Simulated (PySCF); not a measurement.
## Dipole moment and polarisability of B(THF)F3

Compound: B(THF)F3, C4H8BF3O.
Structure used (PBE0-D3(BJ)/def2-SVP), in Å, numbered top down from 1:
```xyz
17
C4H8BF3O angstrom
B      0.409    0.528   -2.096
O      0.356    0.585   -0.445
C      1.112   -0.438    0.247
C      0.353   -0.639    1.542
C     -1.091   -0.408    1.107
C     -0.955    0.759    0.150
H      2.140   -0.074    0.357
H      1.108   -1.340   -0.383
H      0.528   -1.636    1.971
H      0.658    0.110    2.291
H     -1.475   -1.290    0.572
H     -1.771   -0.186    1.941
H     -1.690    0.777   -0.663
H     -0.952    1.733    0.660
F      1.737    0.420   -2.343
F     -0.184    1.690   -2.459
F     -0.314   -0.592   -2.389
```

Level: CAM-B3LYP/def2-SVPD (PySCF), static field, nuclei fixed, core orbitals frozen in the response. The polarisability tensor in these axes (au):

```
x   64.36 -2.42 -1.82
y   -2.42 59.86 -3.59
z   -1.82 -3.59 67.61
```

Question: Give the principal values, the mean and the anisotropy Δα = √{½[(α1 − α2)² + (α2 − α3)² + (α1 − α3)²]}.

Answer: Principal values 57.25, 65.41 and 69.18 au; mean 63.94 au = 9.48 Å³ = 10.54 × 10⁻⁴⁰ C²·m²/J; Δα = 10.56 au (17 % of the mean).

Question: What is the dipole moment, and where does it point?

Answer: (-1.07, -1.31, 6.19) D, 6.42 D in size, pointing from the negative to the positive side. Measured along this direction, the outermost atoms are F16 and F15 at the negative end and H12 and H9 at the positive end.

Question: What depolarisation ratio follows for Rayleigh scattering of linearly polarised light, taking the static tensor?

Answer: ρ = 3Δα²/(45ᾱ² + 4Δα²) = 334.7/(183989 + 446.3) = 0.00181.

Question: What would n − 1 = 2πNα be for an ideal gas of these molecules at 500 K and 1 atm, electronic part alone?

Answer: N = p/kT = 1.4678 × 10¹⁹ cm⁻³, so n − 1 = 2π × N × 9.48 × 10⁻²⁴ cm³ = 874 × 10⁻⁶ at long wavelengths.

Question: Molar refractivity from α?

Answer: Lorentz–Lorenz: R = (4π/3)N_A α = 2.5225 cm³/(mol·Å³) × 9.48 Å³ = 23.9 cm³/mol, in the limit of long wavelengths.

Question: In TDDFT the mean static polarisability is Σ f/ω² over all singlet excitations (ω in hartree). How much of it do the 10 lowest give? Their energies (eV) and oscillator strengths: 8.62, 0.0097; 9.32, 0.0010; 9.34, 0.0034; 9.53, 0.0012; 9.68, 0.0069; 9.90, 0.0122; 10.01, 0.0089; 10.13, 0.0362; 10.27, 0.0790; 10.32, 0.0120.

Answer: They add up to 1.26 au, 2.0 % of the 63.94 au; the largest single term is 0.55 au, from the state at 10.27 eV. Terms in order: 0.10, 0.01, 0.03, 0.01, 0.05, 0.09, 0.07, 0.26, 0.55, 0.08 au. Higher excitations give the rest. The strengths listed sum to 0.170.

Question: Find the Langevin capture rate constant for H3O+ (19.018 u) meeting this molecule (140.062 u), k = 2.342 × 10⁻⁹ cm³/s × √(α in Å³ / reduced mass in u).

Answer: The reduced mass is 16.74 u, so k = 1.76 × 10⁻⁹ cm³/s. The formula leaves out the permanent dipole, which adds to the capture rate.

Geometry: PBE0-D3(BJ)/def2-SVP, one conformer, isolated molecule.

The TDDFT CAM-B3LYP/def2-SVPD run behind this (17 atoms in its input) took 76 s of wall time on one thread of Arm Neoverse V2, with a peak memory of 1.1 GiB. The host was shared with other jobs, which can slow a run.
